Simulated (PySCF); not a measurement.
States of one metal complex from SC-NEVPT2 in the d shell, PySCF, above the ground state:

```
2S+1  degeneracy  energy / cm⁻¹  f (electric dipole)
   2           1              0                    –
   2           1           6084                    0
   2           1           9440                    0
   2           2           9814              9.4e-06
```

Problem. Which of these complexes, all computed at model or optimised geometries, gave the data?
A. [TiBr6]3- (d1, octahedral)
B. [Cu(H2O)6]2+ (d9, octahedral)
C. Ti(NH2)3 (d1, trigonal planar)
D. [Cu(NCH)5]2+ (d9, square pyramidal)

Solution. D. [Cu(NCH)5]2+ (d9, square pyramidal) has 2B1, then 2A1 at 6084, 2B2 at 9440 cm⁻¹ (NEVPT2). The others: Ti(NH2)3 (d1, trigonal planar) has 2A1', then 2E'' at 9478, 2E' at 14626 cm⁻¹ (NEVPT2); [TiBr6]3- (d1, octahedral) has 2T2g, then 2Eg at 13650 cm⁻¹ (NEVPT2); [Cu(H2O)6]2+ (d9, octahedral) has 2Eg-like, then 2Eg-like at 4628, 2T2g-like at 10048 cm⁻¹ (NEVPT2).

On [Cu(NCH)5]2+: The geometry is a model, and the complex may not exist in this form. NEVPT2 lifts 2B2 from 6807 to 9440 cm⁻¹; on the d shell alone such lifts tend to overshoot.

Run times: 4 timed runs behind this (inputs of 7 to 19 atoms) took 3.8 s to 1.7 min of wall time each, on one thread of various Arm Neoverse and Intel Xeon processors. The hosts were shared with other jobs, which can slow a run.
